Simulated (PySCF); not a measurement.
[V(CN)5]2- holds V(III), d2, at total charge -2. The structure is a PBE0-D3(BJ)/def2-SVP, IEF-PCM water geometry optimised for multiplicity 3; coordination trigonal bipyramidal, point group C3v, metal–donor distances 2.07–2.12 Å.

Method (PySCF 2.14, density fitting): CASSCF(2,5) with orbitals averaged over all microstates of the shell, strongly contracted NEVPT2 on the averaged canonical orbitals; basis x2c-TZVPall on the metal, x2c-SVPall elsewhere; spin-free X2C; IEF-PCM water; spin-orbit coupling by state interaction with the mean-field operator over all roots.

CASSCF energies above the lowest CASSCF root:

```csv
state,CASSCF / cm⁻¹
3A2,0
3A1,5477
3A2,6246
3E,8695
1E,13261
1E,17453
1A1,18166
1A2,21555
3A2,21875
1A1,22081
1E,27580
3E,29499
3E,34091
1A1,39210
1E,39631
1E,43347
1A1,72481
```

Task: How does dynamic correlation (SC-NEVPT2) move these states?

Result: 
| state | NEVPT2 / cm⁻¹ | shift / cm⁻¹ |
| --- | --- | --- |
| 3A2 | 0 | 0 |
| 3A1 | 6191 | +714 |
| 3A2 | 6974 | +728 |
| 3E | 9148 | +453 |
| 1E | 10959 | -2302 |
| 1E | 16100 | -1353 |
| 1A1 | 16060 | -2106 |
| 1A2 | 19858 | -1697 |
| 3A2 | 20279 | -1596 |
| 1A1 | 20199 | -1882 |
| 1E | 26492 | -1088 |
| 3E | 34037 | +4538 |
| 3E | 35889 | +1798 |
| 1A1 | 35482 | -3728 |
| 1E | 41469 | +1838 |
| 1E | 45936 | +2589 |
| 1A1 | 73884 | +1402 |

NEVPT2 lifts 3A1 from 5477 to 6191 cm⁻¹; on the d shell alone such lifts tend to overshoot. An active orbital has only 0.71 squared overlap with the free ion's shell, so the metal shell alone is a small active space here. NEVPT2 on the d shell alone tends to put d–d bands too high for such charged or covalently bound ions.

Run time: the PySCF run behind this (11 atoms in its input) needed 28 s (wall time) on one thread of Arm Neoverse V1, with a peak memory of 0.85 GiB. The host was shared with other jobs.
